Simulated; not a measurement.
Question: Coulomb parameter of the 4f shell of neutral gadolinium in the model configuration [Xe] 4f8 5d1 6s1, as a second difference U = [E(n + 0.25) + E(n - 0.25) - 2 E(n)] / (0.25)^2 with all orbitals relaxed. "Bare": the charge of the atom changes with n. "Screened": the 6s shell takes up the change at fixed total charge, which measures U(4f,4f) + U(6s,6s) - 2 U(4f,6s). Calculated with a radial shooting solver on a logarithmic mesh with Libxc functionals: scalar-relativistic Kohn-Sham, PBE, spin-unpolarised, spherical densities, point nucleus. Estimate both.

Answer: U(bare) = 9.552 eV, U(screened by 6s) = 4.654 eV, against the Slater integral F0(4f,4f) = 27.524 eV with frozen orbitals. The step up makes a negative ion, whose loosely bound charge lowers the bare value.

Timing: 5 timed runs behind this took 0.15 to 0.48 s of wall time each (median 0.18 s), on one thread (processor not recorded).
